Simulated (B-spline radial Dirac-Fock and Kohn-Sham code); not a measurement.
## Form factor and incoherent scattering function of Yb⁺

System: ytterbium as Yb⁺, configuration [Xe] 4f14 5d1 (not the ground configuration).

The run's input, task.json:

```json
{"items": [{
  "Z": 70,
  "q": 1,
  "cfg": [[1, 0, 2], [2, 0, 2], [2, 1, 6], [3, 0, 2], [3, 1, 6], [3, 2, 10], [4, 0, 2], [4, 1, 6], [4, 2, 10], [4, 3, 14], [5, 0, 2], [5, 1, 6], [5, 2, 1]],
  "A": 174,
  "rrms": 5.3108,
  "do": ["scatter"],
  "s": [0.0, 0.05, 0.1, 0.15, 0.2, 0.25, 0.3, 0.35, 0.4, 0.45, 0.5, 0.6, 0.7, 0.8, 0.9, 1.0, 1.1, 1.2, 1.4, 1.6, 1.8, 2.0, 2.5, 3.0, 3.5, 4.0, 5.0, 6.0],
  "pz": [0, 0.1, 0.14, 0.21, 0.3, 0.43, 0.62, 0.89, 1.3, 1.8, 2.6, 3.8, 5.5, 7.9, 11.0, 16.0, 23.0, 34.0, 49.0, 70.0, 100.0],
  "hv_scatter": [2000, 5000, 8047.8, 17479.3, 30000, 100000, 500000, 1000000]
}]}
```

Launch: `python xray_run.py task.json out`

Method: Dirac-Fock densities. Computed with a radial B-spline solver. f₀ is the Fourier transform of the spherical electron density, S the Waller-Hartree incoherent function, and s = sin θ/λ.

| s (Å⁻¹) | f₀ | S |
| --- | --- | --- |
| 0 | 69.000 | 0.000 |
| 0.05 | 68.152 | 1.040 |
| 0.1 | 65.938 | 3.347 |
| 0.15 | 62.916 | 6.005 |
| 0.2 | 59.481 | 8.673 |
| 0.25 | 55.904 | 11.198 |
| 0.3 | 52.388 | 13.549 |
| 0.35 | 49.060 | 15.742 |
| 0.4 | 45.975 | 17.786 |
| 0.45 | 43.145 | 19.682 |
| 0.5 | 40.552 | 21.436 |
| 0.6 | 35.974 | 24.593 |
| 0.7 | 32.059 | 27.418 |
| 0.8 | 28.699 | 30.004 |
| 0.9 | 25.841 | 32.392 |
| 1 | 23.446 | 34.608 |
| 1.1 | 21.470 | 36.681 |
| 1.2 | 19.856 | 38.632 |
| 1.4 | 17.452 | 42.183 |
| 1.6 | 15.735 | 45.238 |
| 1.8 | 14.339 | 47.786 |
| 2 | 13.064 | 49.885 |
| 2.5 | 10.120 | 53.766 |
| 3 | 7.789 | 56.513 |
| 3.5 | 6.266 | 58.620 |
| 4 | 5.364 | 60.289 |
| 5 | 4.360 | 62.741 |
| 6 | 3.578 | 64.404 |

f₀ starts at the number of electrons, 69, and has fallen to half at s ≈ 0.64 Å⁻¹. The sum of ⟨r²⟩ over the electrons is 47.95 bohr².
